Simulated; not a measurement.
Bond length: PBE against PBE0 for 6 species with Si–Si bonds (Å; each level at its own relaxed geometries; where no basis is named, def2-TZVP; DFT functionals carry a dispersion term only where D3 is named).

```tsv
species	quantity	PBE	PBE0	PBE − PBE0
F2H6Si3 (SMILES F[SiH2][Si@@H](F)[SiH3]), singlet	mean Si–Si bond	2.359	2.350	+0.009
H6S2Si2 (SMILES [SiH3][SiH](S)S), singlet	mean Si–Si bond	2.347	2.338	+0.009
H9NSi3 (SMILES N[SiH2][SiH2][SiH3]), singlet	mean Si–Si bond	2.351	2.342	+0.009
FH5O2Si2 (SMILES O[SiH2][Si@H](O)F), singlet	mean Si–Si bond	2.363	2.352	+0.010
ClH5OSi2 (SMILES O[Si@@H]([SiH3])Cl), singlet	mean Si–Si bond	2.347	2.337	+0.010
H4SSi2, [SiH2]1[SiH2]S1 (C2v), singlet	mean Si–Si bond	2.257	2.244	+0.012
```

Over these rows PBE lies above PBE0 in 6 and below it in 0. Mean signed difference +0.010 Å (median +0.010), mean absolute 0.010 Å. Range: +0.009 (F2H6Si3 (SMILES F[SiH2][Si@@H](F)[SiH3]), singlet) to +0.012 (H4SSi2, [SiH2]1[SiH2]S1 (C2v), singlet); nearest: F2H6Si3 (SMILES F[SiH2][Si@@H](F)[SiH3]), singlet; H6S2Si2 (SMILES [SiH3][SiH](S)S), singlet; H9NSi3 (SMILES N[SiH2][SiH2][SiH3]), singlet.

PBE0 is itself an approximate functional, so these are differences between two approximations. How the rows were picked: each rests on the lowest structure that PBE0 found for a species, here main-group singlets alone whose bonds of this kind lie within 0.06 Å of each other, and only if it has the bonds drawn (isomer and cluster sets apart). 32 such values of this class stand on points that pass the checks (modes over 15 cm⁻¹, clear bonding, no singlet with degenerate open orbitals and, where defined, T1 under 0.022 for singlets or 0.03 for open shells and <S²> within 0.1 of the pure value); species with a large T1 in CCSD(T) are not taken. For 32 of them PBE reaches like points (same bonds, angles within 12°, torsions within 30°, angle sums at three-coordinate atoms within 8°) that pass too. These 6, one a species, are a random draw from those not tabulated elsewhere. Differences are taken before rounding.
